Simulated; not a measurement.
Input:

```yaml
crystal:
  periodic: [false, false, false]
  atoms:
    - { symbol: Al, position_ang: [0.0, 0.0, 0.0] }
    - { symbol: F, position_ang: [0.0, 0.0, 2.04] }
    - { symbol: O, position_ang: [1.5415, 0.0, -0.89] }
    - { symbol: H, position_ang: [1.8414, -0.9519, -1.0449] }
    - { symbol: H, position_ang: [-1.351, 0.0, -0.78] }
    - { symbol: O, position_ang: [0.0932, 1.9717, 0.6559] }
    - { symbol: H, position_ang: [0.4919, 2.0, 1.5834] }
    - { symbol: H, position_ang: [0.0564, 1.1931, 1.752] }
basis:
  gaussian: { orbitals: cc-pVDZ }
hamiltonian:
  xc: b3lyp
  dispersion: d4
relax:
  f_tol: 0.15
  max_steps: 25
  restrain:
    - { distance: [0, 5], at: 2.98, k: 30.0 }
    - { distance: [7, 1], at: 2.12, k: 30.0 }
    - { distance: [0, 1], at: 1.69, k: 30.0 }
    - { distance: [7, 5], at: 1.01, k: 30.0 }
```

Launched with:

```bash
$ dft run input.yaml --threads 1 --pin off --max-ram 2048MiB --backend cpu --events-out ev --progress --plain --runs-dir out
```

Hardware: 1 thread of Intel(R) Xeon(R) 6975P-C (Granite Rapids), with other jobs on the host.

Question: Roughly how long does this run take, and how much memory?

Answer: 22 s, with a peak of 0.17 GiB, for 13 ionic steps.
